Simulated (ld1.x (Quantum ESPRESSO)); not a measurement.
# Transferability test, PAW potential for Ni

ld1.x (Quantum ESPRESSO) 7.5 input, shortened:

```
&input
   title='Ni', zed=28., rel=1, dft='PBESOL', iswitch=3,
   config='[Ar] 3d8 4s0.5 4p0'
 /
 &inputp
   pseudotype=3, lpaw=.true., tm=.true., lloc=-2, rcloc=1.05,
   nlcc=.true., rcore=0.75,
   which_augfun='BESSEL', rmatch_augfun=0.65
 /
6
3S  1  0   2.00   0.00  1.00  1.20  0.0
4S  2  0   0.50   0.00  1.00  1.20  0.0
3P  2  1   6.00   0.00  1.15  1.40  0.0
4P  3  1   0.00   0.00  1.15  1.40  0.0
3D  3  2   8.00   0.00  0.60  0.75  0.0
3D  3  2   0.00  -0.10  0.60  0.75  0.0
 &test
   configts(1)='3s2 3p6 3d8 4s0.5 4p0'
 /
```

Energies are relative to the spin-unpolarised reference configuration 3s2 3p6 3d8 4s0.5 4p0; without spin polarisation the order of configurations can differ from experiment.

Its overlap operator is not positive definite in a basis up to 400 Ry (lowest eigenvalue s -0.72), so the file is unfit for use: the generalised eigenproblem breaks down once the basis is large enough, and its test numbers describe a broken file.

| valence configuration | charge | ΔE all-electron (eV) | error AE − PS (meV) |
| --- | --- | --- | --- |
| 3s2 3p6 3d8 4s2 4p0 | 0 | -16.932 | +2.5 |
| 3s2 3p6 3d8 4s1 4p0 | +1 | -7.596 | +0.8 |
| 3s2 3p6 3d8 4s0 4p0 | +2 | 9.665 | -0.4 |
| 3s2 3p6 3d6 4s0 4p0 | +4 | 104.622 | +33 |
| 3s2 3p6 3d9 4s0 4p0 | +1 | -10.668 | +3.3 |
| 3s2 3p6 3d8 4s0 4p2 | 0 | -7.390 | +8.4 |
| 3s2 3p6 3d7 4s2 4p0 | +1 | -0.783 | +29 |

The ghost test of this file was not conclusive.

Timing: the run behind this took 1.6 s of wall time on one thread (processor not recorded).
